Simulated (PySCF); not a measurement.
All values below come from PBE0-D4/def2-TZVP in PySCF. Gas-phase values, no solvent. One relaxed conformer stands for a flexible species; it need not be the lowest. Delta-SCF ions had no search for a lower state. Excitations are Tamm–Dancoff values on a coarser integration grid. The basis has no diffuse functions, so Rydberg states are missing or too high.

Reference species (SMILES): `N#C[SiH2]Cl` (neutral, multiplicity 1).

```yaml
S1 excitation (TDA): 6.68 eV
S1 oscillator strength: 0.000
vertical ionisation energy (Delta-SCF): 11.84 eV
```

Changed species: `Cl[SiH2]C1CC1` (Cl–Si–C–C torsion 83°) (X = cyclopropyl; the reference has X = cyano).

### Question
Predict the effect on the S1 excitation (TDA), S1 oscillator strength and vertical ionisation energy (Delta-SCF).

### Answer
the S1 excitation (TDA) rises by 0.78 eV, to 7.46 eV; the S1 oscillator strength rises by 0.011, to 0.011; the vertical ionisation energy (Delta-SCF) drops by 1.53 eV, to 10.31 eV.
